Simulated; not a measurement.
The numbers below are computed, except where a source is named.
Fr I, configuration [Hg] 6p4 7s1 6d2 (not the ground configuration).

Code: a radial shooting solver on a logarithmic mesh with Libxc functionals. Model: Dirac Kohn-Sham, PW91, spin-unpolarised, spherical densities, point nucleus; open shells fill j = l - 1/2 first.

Energy parts (eV):
part                       energy
total                  -662052.02
kinetic                 790016.25
electron-nucleus      -1690669.94
Hartree                 250434.20
exchange-correlation    -11832.55

Orbitals (lengths in bohr, moments of r in powers of bohr; <r^-3> diverges for s and p1/2):
| orbital | occ. | eigenvalue (eV) | <r^-3> | <r> | small-component weight |
|---|---|---|---|---|---|
| 1s1/2 | 2 | -101225.3 | - | 0.01479 | 1.12e-01 |
| 2s1/2 | 2 | -18503.66 | - | 0.06144 | 2.61e-02 |
| 2p1/2 | 2 | -17806.26 | - | 0.05010 | 2.62e-02 |
| 2p3/2 | 4 | -14895.30 | 28880 | 0.05966 | 2.26e-02 |
| 3s1/2 | 2 | -4567.822 | - | 0.1598 | 8.88e-03 |
| 3p1/2 | 2 | -4252.244 | - | 0.1506 | 8.83e-03 |
| 3p3/2 | 4 | -3591.699 | 6991 | 0.1679 | 7.78e-03 |
| 3d3/2 | 4 | -3083.195 | 1236 | 0.1453 | 7.67e-03 |
| 3d5/2 | 6 | -2945.621 | 980.8 | 0.1505 | 7.40e-03 |
| 4s1/2 | 2 | -1109.442 | - | 0.3499 | 3.14e-03 |
| 4p1/2 | 2 | -969.9749 | - | 0.3495 | 3.04e-03 |
| 4p3/2 | 4 | -802.8485 | 1782 | 0.3850 | 2.64e-03 |
| 4d3/2 | 4 | -578.2245 | 291.1 | 0.3850 | 2.43e-03 |
| 4d5/2 | 6 | -547.1476 | 225.2 | 0.3960 | 2.33e-03 |
| 4f5/2 | 6 | -253.5065 | 52.92 | 0.3944 | 1.98e-03 |
| 4f7/2 | 8 | -245.8852 | 49.85 | 0.4001 | 1.94e-03 |
| 5s1/2 | 2 | -226.9064 | - | 0.7502 | 9.34e-04 |
| 5p1/2 | 2 | -175.7407 | - | 0.7889 | 8.43e-04 |
| 5p3/2 | 4 | -139.8908 | 379.3 | 0.8715 | 7.11e-04 |
| 5d3/2 | 4 | -66.1988 | 47.67 | 1.014 | 5.26e-04 |
| 5d5/2 | 6 | -61.2087 | 36.27 | 1.046 | 4.97e-04 |
| 6s1/2 | 2 | -33.2475 | - | 1.733 | 2.01e-04 |
| 6p1/2 | 2 | -20.0121 | - | 1.985 | 1.52e-04 |
| 6p3/2 | 2 | -14.9422 | 51.81 | 2.243 | 1.20e-04 |
| 6d3/2 | 2 | -1.8605 | 2.419 | 4.019 | 3.68e-05 |
| 6d5/2 | 0 | -1.6168 | 1.732 | 4.247 | 3.29e-05 |
| 7s1/2 | 1 | -3.5044 | - | 4.705 | 2.70e-05 |
| 7p1/2 | 0 | -1.4312 | - | 6.271 | 1.47e-05 |
| 7p3/2 | 0 | -1.0342 | 4.019 | 7.182 | 1.13e-05 |

The highest occupied level is 6d3/2 at -1.861 eV. The density falls to 0.001 e/bohr^3 at r = 5.60 bohr.

Run time: the run behind this needed 0.27 s of wall time on one thread (processor not recorded).
